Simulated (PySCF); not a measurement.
## BP86 on Np⁺ (neptunium, charge +1)

Configuration: [Rn] 5f5 7s1, one real determinant (an excited configuration). Calculation: PySCF 2.14, in cc-pVDZ-X2C (9s8p6d4f1g, 100 functions); scalar relativity by spin-free X2C-1e.

| Quantity | Value |
| --- | --- |
| Total energy | -28774.74 hartree |
| One-electron energy | -39022.30 hartree |
| Hartree (Coulomb) energy | 10747.08 hartree |
| Exchange-correlation energy | -499.51 hartree |
| ⟨S²⟩ | 12.0009 |
| ⟨L²⟩ | 24.021 |
| Sum of ⟨r⟩ | 53.37 bohr |
| Sum of ⟨r²⟩ | 74.95 bohr² |
| Traceless quadrupole moment −½Σ⟨3z² − r²⟩ along its main axis | 0.175 e·bohr² |
| Langevin diamagnetic susceptibility | -59.4 ×10⁻⁶ cm³/mol |
| Time after the integrals | of the order of 5 core-seconds |

```json
{"shell": "1s α", "electrons": "1", "mean orbital energy (hartree)": "-4352.85907", "spread (hartree)": "0", "rms radius, mean of both spins (bohr)": "0.0150"}
{"shell": "1s β", "electrons": "1", "mean orbital energy (hartree)": "-4352.85851", "spread (hartree)": "0", "rms radius, mean of both spins (bohr)": "0.0150"}
{"shell": "2s α", "electrons": "1", "mean orbital energy (hartree)": "-817.08227", "spread (hartree)": "0", "rms radius, mean of both spins (bohr)": "0.0609"}
{"shell": "2s β", "electrons": "1", "mean orbital energy (hartree)": "-817.08145", "spread (hartree)": "0", "rms radius, mean of both spins (bohr)": "0.0609"}
{"shell": "2p α", "electrons": "3", "mean orbital energy (hartree)": "-682.73186", "spread (hartree)": "0.00241", "rms radius, mean of both spins (bohr)": "0.0575"}
{"shell": "2p β", "electrons": "3", "mean orbital energy (hartree)": "-682.73111", "spread (hartree)": "0.00252", "rms radius, mean of both spins (bohr)": "0.0575"}
{"shell": "3s α", "electrons": "1", "mean orbital energy (hartree)": "-207.20393", "spread (hartree)": "0", "rms radius, mean of both spins (bohr)": "0.155"}
{"shell": "3s β", "electrons": "1", "mean orbital energy (hartree)": "-207.18872", "spread (hartree)": "0", "rms radius, mean of both spins (bohr)": "0.155"}
{"shell": "3p α", "electrons": "3", "mean orbital energy (hartree)": "-169.78338", "spread (hartree)": "0.00948", "rms radius, mean of both spins (bohr)": "0.160"}
{"shell": "3p β", "electrons": "3", "mean orbital energy (hartree)": "-169.76765", "spread (hartree)": "0.01216", "rms radius, mean of both spins (bohr)": "0.160"}
{"shell": "3d α", "electrons": "5", "mean orbital energy (hartree)": "-135.21270", "spread (hartree)": "0.00847", "rms radius, mean of both spins (bohr)": "0.147"}
{"shell": "3d β", "electrons": "5", "mean orbital energy (hartree)": "-135.20024", "spread (hartree)": "0.01187", "rms radius, mean of both spins (bohr)": "0.147"}
{"shell": "4s α", "electrons": "1", "mean orbital energy (hartree)": "-53.22633", "spread (hartree)": "0", "rms radius, mean of both spins (bohr)": "0.334"}
{"shell": "4s β", "electrons": "1", "mean orbital energy (hartree)": "-53.21566", "spread (hartree)": "0", "rms radius, mean of both spins (bohr)": "0.334"}
{"shell": "4p α", "electrons": "3", "mean orbital energy (hartree)": "-40.90842", "spread (hartree)": "0.01803", "rms radius, mean of both spins (bohr)": "0.360"}
{"shell": "4p β", "electrons": "3", "mean orbital energy (hartree)": "-40.89924", "spread (hartree)": "0.01959", "rms radius, mean of both spins (bohr)": "0.360"}
{"shell": "4d α", "electrons": "5", "mean orbital energy (hartree)": "-27.93199", "spread (hartree)": "0.01925", "rms radius, mean of both spins (bohr)": "0.378"}
{"shell": "4d β", "electrons": "5", "mean orbital energy (hartree)": "-27.92209", "spread (hartree)": "0.02190", "rms radius, mean of both spins (bohr)": "0.378"}
{"shell": "4f α", "electrons": "7", "mean orbital energy (hartree)": "-14.60927", "spread (hartree)": "0.01804", "rms radius, mean of both spins (bohr)": "0.376"}
{"shell": "4f β", "electrons": "7", "mean orbital energy (hartree)": "-14.59409", "spread (hartree)": "0.02423", "rms radius, mean of both spins (bohr)": "0.376"}
{"shell": "5s α", "electrons": "1", "mean orbital energy (hartree)": "-11.97734", "spread (hartree)": "0", "rms radius, mean of both spins (bohr)": "0.692"}
{"shell": "5s β", "electrons": "1", "mean orbital energy (hartree)": "-11.92584", "spread (hartree)": "0", "rms radius, mean of both spins (bohr)": "0.692"}
{"shell": "5p α", "electrons": "3", "mean orbital energy (hartree)": "-8.12778", "spread (hartree)": "0.02958", "rms radius, mean of both spins (bohr)": "0.777"}
{"shell": "5p β", "electrons": "3", "mean orbital energy (hartree)": "-8.06007", "spread (hartree)": "0.04126", "rms radius, mean of both spins (bohr)": "0.777"}
{"shell": "5d α", "electrons": "5", "mean orbital energy (hartree)": "-3.93623", "spread (hartree)": "0.02718", "rms radius, mean of both spins (bohr)": "0.922"}
{"shell": "5d β", "electrons": "5", "mean orbital energy (hartree)": "-3.84981", "spread (hartree)": "0.05108", "rms radius, mean of both spins (bohr)": "0.922"}
{"shell": "6s α", "electrons": "1", "mean orbital energy (hartree)": "-1.97754", "spread (hartree)": "0", "rms radius, mean of both spins (bohr)": "1.54"}
{"shell": "6s β", "electrons": "1", "mean orbital energy (hartree)": "-1.88341", "spread (hartree)": "0", "rms radius, mean of both spins (bohr)": "1.54"}
{"shell": "6p α", "electrons": "3", "mean orbital energy (hartree)": "-1.06572", "spread (hartree)": "0.01550", "rms radius, mean of both spins (bohr)": "1.92"}
{"shell": "6p β", "electrons": "3", "mean orbital energy (hartree)": "-0.98851", "spread (hartree)": "0.03009", "rms radius, mean of both spins (bohr)": "1.92"}
{"shell": "7s α", "electrons": "1", "mean orbital energy (hartree)": "-0.34537", "spread (hartree)": "0", "rms radius, mean of both spins (bohr)": "4.05"}
{"shell": "5f α", "electrons": "5", "mean orbital energy (hartree)": "-0.30859", "spread (hartree)": "0.03070", "rms radius, mean of both spins (bohr)": "1.66"}
```

⟨L²⟩ = 24.02 against 30 for a pure H term, so this real determinant mixes terms. Spin-orbit coupling, absent here, splits the open shell strongly.

Densities and radii are taken from the X2C orbitals without a picture-change correction, which distorts them close to the nucleus.
